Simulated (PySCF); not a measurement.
[Fe(NCO)4]2- holds Fe(II), d6, at total charge -2. The structure is a PBE0-D3(BJ)/def2-SVP, IEF-PCM water geometry optimised for multiplicity 5; coordination tetrahedral, point group D2d, metal–donor distances 2.01 Å.

```
13

Fe    0.0000    0.0000    0.0000
N     1.1934    1.1934    1.0868
C     1.8981    1.8981    1.7355
O     2.6064    2.6064    2.3926
N     1.1934   -1.1934   -1.0868
C     1.8981   -1.8981   -1.7355
O     2.6064   -2.6064   -2.3926
N    -1.1934   -1.1934    1.0868
C    -1.8981   -1.8981    1.7355
O    -2.6064   -2.6064    2.3926
N    -1.1934    1.1934   -1.0868
C    -1.8981    1.8981   -1.7355
O    -2.6064    2.6064   -2.3926
```

Method (PySCF 2.14, density fitting): CASSCF(6,5) with orbitals averaged over the states of highest spin, strongly contracted NEVPT2 on the averaged canonical orbitals; basis x2c-TZVPall on the metal, x2c-SVPall elsewhere; spin-free X2C; IEF-PCM water; spin-orbit coupling by state interaction with the mean-field operator over all roots.

**Question.** What is the ground state?

**Answer.** 5A1 (from 5E) (S = 2, orbital degeneracy 1), with 3.0 electrons in the lower (e-type) set and 3.0 in the upper (t2-type) set, by NEVPT2.

**Question.** List the excited states of the same spin.

**Answer.** By NEVPT2: 5B1 (from 5E) at 457 cm⁻¹; 5E (from 5T2) at 4114 cm⁻¹; 5B2 (from 5T2) at 5540 cm⁻¹. The strongest, at 5540 cm⁻¹, has f = 1.2e-04.

**Question.** Which is the lowest state of another spin?

**Answer.** 3A2 (from 3T1) at 16786 cm⁻¹ by NEVPT2; CASSCF alone puts it at 19354 cm⁻¹ above the same ground state.

**Question.** What ligand-field parameters describe the result?

**Answer.** At CASSCF level (the NEVPT2 levels don't fit a ligand-field model well): orbital energies 0, 447, 3697, 3697, 4982 cm⁻¹; 10Dq = 3902 cm⁻¹ (difference of the means of the two sets); B = 1124 cm⁻¹; C = 4221 cm⁻¹; B over its free-ion value at the same level 0.951; rms of the fit 90 cm⁻¹; ζ = 403 cm⁻¹ (free ion 412).

**Question.** What are the magnetic parameters?

**Answer.** The ground multiplet follows a spin Hamiltonian with S = 2, g = 1.997, 2.140, 2.140, D = 9.46 cm⁻¹, E/|D| = 0.00 (spin-orbit part alone); the lowest levels hold 99 % of the spin-free ground state. μeff is 5.19 μB at 300 K and 4.76 μB at 10 K; the spin-only value is 4.90 μB.

NEVPT2 lifts 5E (from 5T2) from 3656 to 4114 cm⁻¹; on the d shell alone such lifts tend to overshoot. Gaps between spin states lean to high spin in this active space.

The job took 35 s on one thread of Arm Neoverse V1 (shared host), with 216 basis functions and a peak of 0.93 GiB, launched as `OMP_NUM_THREADS=1 python lf_run.py task.json out`.
